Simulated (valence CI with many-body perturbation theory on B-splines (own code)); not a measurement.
# Level structure of Fr⁷⁴⁺

Method: valence CI with perturbative core correlation (CI+MBPT): three valence electrons over a frozen Dirac-Fock core [Ne], a basis of 11 s, 11 p, 10 d, 8 f, 5 g, 2 h functions for each j, with the one-electron correlation potential Σ1 (screened to all orders), the two-electron term Σ2, the three-electron term Σ3, Breit, model QED; selected single and double excitations, second order for the rest, scaled by the run's own slope (own B-spline code, finite nucleus).

No measured spectrum was set against this ion. As an estimate, large intervals hold to a few tenths of a per cent, small ones and those within an open d or f shell to about a per cent.

Levels 46 to 90 of 156, with energies above the lowest level, (3s^2 3p1/2) J=1/2. "Leading %" is the weight of the configuration and term that name the level; weights of strongly mixed levels are sums over their largest components and can fall short, so below about 35 % the name and the second component can differ from the true leading terms, or belong to a minority configuration. In the jj column 3d3/2^4 stands for four electrons in 3d with j = 3/2. Lifetimes count E1, E2, E3, M1 and M2 decay at the calculated energies, and are blank where another channel may lead or the interval is too uncertain; long ones can be off by a factor of two.

| No. | Configuration | Term | J | E (eV) | Leading % | Lifetime | g | Leading jj |
| --- | --- | --- | --- | --- | --- | --- | --- | --- |
| 46 | 3p²3d | ²D | 3/2 | 2313.2 | 27 | 74.4 fs | 0.985 | 3p1/2 3p3/2 3d3/2 (69 %) |
| 47 | 3p²3d | ²D | 5/2 | 2315.0 | 27 | 83.3 fs | 1.105 | 3p1/2 3p3/2 3d3/2 (81 %) |
| 48 | 3p²3d | ⁴P | 1/2 | 2319.8 | 29 | 96.3 fs | 1.689 | 3p1/2 3p3/2 3d3/2 (81 %) |
| 49 | 3s3d² | ⁴F | 3/2 | 2342.9 | 56 | 53.2 fs | 0.677 | 3s 3d3/2^2 (67 %) |
| 50 | 3s3d² | ⁴F | 5/2 | 2361.1 | 34 | 45.0 fs | 1.058 | 3s 3d3/2^2 (71 %) |
| 51 | 3s3d² | ⁴P | 1/2 | 2384.2 | 47 | 45.8 fs | 2.118 | 3s 3d3/2^2 (80 %) |
| 52 | 3p²3d | ⁴D | 7/2 | 2450.4 | 48 | 144 fs | 1.291 | 3p1/2 3p3/2 3d5/2 (97 %) |
| 53 | 3p²3d | ²G | 9/2 | 2458.2 | 57 | 299 fs | 1.163 | 3p1/2 3p3/2 3d5/2 (88 %) |
| 54 | 3p²3d | ²P | 3/2 | 2464.4 | 51 | 161 fs | 1.315 | 3p1/2 3p3/2 3d5/2 (93 %) |
| 55 | 3p²3d | ²D | 5/2 | 2468.5 | 45 | 201 fs | 1.108 | 3p1/2 3p3/2 3d5/2 (88 %) |
| 56 | 3p²3d | ²F | 7/2 | 2481.5 | 43 | 279 fs | 1.141 | 3p1/2 3p3/2 3d5/2 (67 %) |
| 57 | 3p²3d | ⁴P | 5/2 | 2485.5 | 44 | 131 fs | 1.263 | 3p1/2 3p3/2 3d5/2 (93 %) |
| 58 | 3p²3d | ²P | 1/2 | 2497.7 | 41 | 304 fs | 1.231 | 3p1/2 3p3/2 3d5/2 (80 %) |
| 59 | 3p²3d | ²D | 3/2 | 2503.3 | 56 | 140 fs | 0.952 | 3p1/2 3p3/2 3d5/2 (89 %) |
| 60 | 3s3d² | ⁴F | 5/2 | 2509.6 | 53 | 122 fs | 1.145 | 3s 3d3/2 3d5/2 (97 %) |
| 61 | 3s3d² | ⁴F | 7/2 | 2512.7 | 64 | 92.4 fs | 1.156 | 3s 3d3/2 3d5/2 (72 %) |
| 62 | 3s3d² | ⁴P | 3/2 | 2517.9 | 81 | 126 fs | 1.517 | 3s 3d3/2 3d5/2 (99 %) |
| 63 | 3p3d² | ⁴G° | 5/2 | 2525.4 | 51 | 470 fs | 0.737 | 3p1/2 3d3/2^2 (100 %) |
| 64 | 3s3d² | ²G | 9/2 | 2531.4 | 61 | 87.7 fs | 1.163 | 3s 3d3/2 3d5/2 (87 %) |
| 65 | 3s3d² | ²G | 7/2 | 2539.7 | 68 | 103 fs | 0.960 | 3s 3d3/2 3d5/2 (91 %) |
| 66 | 3s3d² | ²F | 5/2 | 2539.8 | 45 | 74.1 fs | 1.122 | 3s 3d3/2 3d5/2 (82 %) |
| 67 | 3s3d² | ²P | 3/2 | 2548.1 | 37 | 74.5 fs | 1.083 | 3s 3d3/2 3d5/2 (82 %) |
| 68 | 3s3d² | ²P | 1/2 | 2559.1 | 53 | 67.1 fs | 1.237 | 3s 3d3/2 3d5/2 (78 %) |
| 69 | 3p3d² | ²P° | 1/2 | 2579.8 | 48 | 135 fs | 0.637 | 3p1/2 3d3/2^2 (99 %) |
| 70 | 3p3d² | ²D° | 3/2 | 2580.0 | 42 | 70.6 fs | 0.781 | 3p1/2 3d3/2^2 (99 %) |
| 71 | 3s3d² | ⁴F | 9/2 | 2679.4 | 71 | 735 fs | 1.250 | 3s 3d5/2^2 (98 %) |
| 72 | 3s3d² | ²D | 5/2 | 2698.1 | 50 | 633 fs | 1.322 | 3s 3d5/2^2 (99 %) |
| 73 | 3s3d² | ²F | 7/2 | 2708.1 | 64 | 571 fs | 1.090 | 3s 3d5/2^2 (96 %) |
| 74 | 3p3d² | ⁴G° | 7/2 | 2711.0 | 54 | 1.60 ps | 0.999 | 3p1/2 3d3/2 3d5/2 (100 %) |
| 75 | 3p3d² | ²D° | 5/2 | 2715.0 | 24 | 983 fs | 1.047 | 3p1/2 3d3/2 3d5/2 (100 %) |
| 76 | 3s3d² | ²P | 3/2 | 2715.3 | 47 | 502 fs | 1.076 | 3s 3d5/2^2 (96 %) |
| 77 | 3p3d² | ⁴D° | 3/2 | 2723.3 | 41 | 1.18 ps | 1.139 | 3p1/2 3d3/2 3d5/2 (100 %) |
| 78 | 3p3d² | ⁴P° | 1/2 | 2727.2 | 49 | 1.30 ps | 1.761 | 3p1/2 3d3/2 3d5/2 (100 %) |
| 79 | 3p3d² | ²H° | 9/2 | 2729.4 | 55 | 1.73 ps | 0.999 | 3p1/2 3d3/2 3d5/2 (100 %) |
| 80 | 3s3d² | ²S | 1/2 | 2738.2 | 64 | 506 fs | 1.885 | 3s 3d5/2^2 (97 %) |
| 81 | 3p3d² | ⁴D° | 5/2 | 2759.3 | 28 | 105 fs | 1.129 | 3p1/2 3d3/2 3d5/2 (100 %) |
| 82 | 3p3d² | ²F° | 7/2 | 2766.0 | 49 | 114 fs | 1.092 | 3p1/2 3d3/2 3d5/2 (99 %) |
| 83 | 3p3d² | ²P° | 3/2 | 2772.8 | 33 | 97.5 fs | 1.329 | 3p1/2 3d3/2 3d5/2 (99 %) |
| 84 | 3p³ | ²P° | 3/2 | 2861.6 | 51 | 39.0 fs | 1.302 | 3p3/2^3 (99 %) |
| 85 | 3p3d² | ⁴D° | 7/2 | 2909.5 | 39 | 828 fs | 1.226 | 3p1/2 3d5/2^2 (99 %) |
| 86 | 3p3d² | ²G° | 9/2 | 2916.3 | 34 | 1.04 ps | 1.113 | 3p1/2 3d5/2^2 (99 %) |
| 87 | 3p3d² | ²P° | 3/2 | 2923.9 | 30 | 750 fs | 1.308 | 3p1/2 3d5/2^2 (100 %) |
| 88 | 3p3d² | ²F° | 5/2 | 2927.7 | 39 | 846 fs | 1.080 | 3p1/2 3d5/2^2 (100 %) |
| 89 | 3p3d² | ²P° | 1/2 | 2959.5 | 71 | 649 fs | 0.639 | 3p1/2 3d5/2^2 (99 %) |
| 90 | 3p²3d | ²D | 3/2 | 3098.9 | 32 | 41.8 fs | 1.149 | 3p3/2^2 3d3/2 (100 %) |

Timing: the calculation behind this needed 30 s of wall time on one thread of AMD EPYC 9R45 (Zen 5). The host was shared with other jobs.
